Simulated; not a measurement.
All-electron atom: Am II in [Rn] 5f8 (not the ground configuration). Calculated with a radial shooting solver on a logarithmic mesh with Libxc functionals: Dirac Kohn-Sham, PBE, spin-unpolarised, spherical densities, finite nucleus; open shells fill j = l - 1/2 first; Fermi nuclear charge, rms radius 5.9048 fm.

Radial electron density D(r) = 4 pi r^2 rho(r):

r (bohr)  D(r) (e/bohr)
0.00128           37.10
0.001491          44.44
0.001721          52.40
0.002004          61.88
0.002314          71.84
0.002694          83.25
0.003112          94.68
0.003623          107.0
0.004217          119.1
0.00487           129.7
0.00567           139.2
0.006548          145.8
0.007623          149.6
0.008804          149.9
0.01025           146.9
0.01184           141.9
0.01378           135.8
0.01591           131.8
0.01853           131.7
0.0214            137.2
0.02491           149.0
0.029             164.5
0.03349           177.9
0.03899           185.2
0.04502           182.3
0.05241           170.3
0.06053           156.9
0.07047           150.1
0.08138           155.9
0.09474           170.9
0.1094            181.0
0.1274            174.3
0.1483            149.7
0.1713            124.4
0.1994            113.8
0.2303            121.7
0.2681            132.3
0.3096            126.5
0.3604            100.8
0.4162            71.75
0.4845            51.62
0.5596            44.88
0.6514            42.60
0.7523            38.07
0.8758            30.23
1.02              22.56
1.178             17.32
1.371             13.48
1.583             10.41
1.843             7.316
2.129             4.717
2.478             2.636
2.862             1.367
3.332            0.6259
3.848            0.2835
4.479            0.1206
5.173           0.05335
6.022           0.02184

D(r) has 4 maxima, at r = 0.00832, 0.0403, 0.113, 0.277 bohr, and minima at 0.0172, 0.0710, 0.199 bohr, inside which lie 2.09, 10.90, 30.30 electrons.

The calculation behind this took 0.23 s of wall time on one thread (processor not recorded).
